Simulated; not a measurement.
Ionisation ladder of molybdenum, from Mo XXIII to Mo XLII. Each ion is in the ground configuration listed by NIST, and IE = E(next ion) - E(this ion), with E = 0 for the bare nucleus. Method: Dirac Kohn-Sham, exchange-only PBE, spin-unpolarised, spherical densities, finite nucleus; open shells fill j = l - 1/2 first; Fermi nuclear charge, rms radius 4.4091 fm; computed with a radial shooting solver on a logarithmic mesh with Libxc functionals.

species     configuration  E (hartree)  IE, Delta-SCF (eV)  -e(HOMO) (eV)   HOMO  IE, NIST (eV)       kind  error (eV)
Mo XXIII         [Ar] 3d2  -3762.26138              1014.7         982.29  3d3/2           1019     theory        -4.3
Mo XXIV          [Ar] 3d1  -3724.97102              1080.6         1047.4  3d3/2           1082     theory        -1.4
Mo XXV               [Ar]  -3685.26120              1264.4         1234.4  3p3/2           1263  semi-emp.        +1.4
Mo XXVI      [Ne] 3s2 3p5  -3638.79616              1324.9         1294.5  3p3/2           1320  semi-emp.        +5.3
Mo XXVII     [Ne] 3s2 3p4  -3590.10860              1386.0         1355.3  3p3/2           1385  semi-emp.        +0.9
Mo XXVIII    [Ne] 3s2 3p3  -3539.17426              1447.7         1416.8  3p3/2           1462  semi-emp.       -14.3
Mo XXIX      [Ne] 3s2 3p2  -3485.97161              1536.5         1504.7  3p1/2           1537  semi-emp.        -0.5
Mo XXX       [Ne] 3s2 3p1  -3429.50727              1600.2         1568.3  3p1/2           1587  semi-emp.       +13.2
Mo XXXI          [Ne] 3s2  -3370.69930              1732.0         1701.7  3s1/2           1730  semi-emp.        +1.9
Mo XXXII         [Ne] 3s1  -3307.05074              1792.9         1762.3  3s1/2         1790.9  semi-emp.        +2.0
Mo XXXIII            [Ne]  -3241.16357              4259.2         4171.9  2p3/2           4259  semi-emp.        +0.2
Mo XXXIV     [He] 2s2 2p5  -3084.64221              4435.2         4346.8  2p3/2           4430  semi-emp.        +5.2
Mo XXXV      [He] 2s2 2p4  -2921.65015              4613.5         4524.0  2p3/2           4618  semi-emp.        -4.5
Mo XXXVI     [He] 2s2 2p3  -2752.10860              4793.6         4703.2  2p3/2           4800  semi-emp.        -6.4
Mo XXXVII    [He] 2s2 2p2  -2575.94813              5100.9         5006.8  2p1/2           5084  semi-emp.       +16.9
Mo XXXVIII   [He] 2s2 2p1  -2388.49484              5289.6         5195.1  2p1/2           5287  semi-emp.        +2.6
Mo XXXIX         [He] 2s2  -2194.10381              5560.4         5483.2  2s1/2           5548  semi-emp.       +12.4
Mo XL            [He] 2s1  -1989.76208              5711.1         5636.9  2s1/2         5713.2     theory        -2.1
Mo XLI               [He]  -1779.88454               23910          23581  1s1/2        23810.7     theory       +98.9
Mo XLII               1s1   -901.22571               24524          24233  1s1/2        24572.2     theory       -48.6

Reference values: NIST Atomic Spectra Database (exp. = measured, semi-emp. = semi-empirical, theory = theoretical value adopted there). Errors are taken from the NIST values before rounding. The ionisation energy per charge of the ion left behind rises most, in proportion, at Mo XLI ([He]), from 142.78 to 583.16 eV. Against the entries that are not theoretical the mean signed error is +0.1 % and the largest -1.0 %. Spin polarisation and multiplet splitting are left out, so open shells lie too high by an amount that depends on their filling.

Beside tabulated values, note that spin-unpolarised runs miss the spin-polarisation part of the exchange energy of open shells.

Run times: 20 timed runs behind this took 0.01 to 0.06 s of wall time each (median 0.04 s), on one thread (processor not recorded).
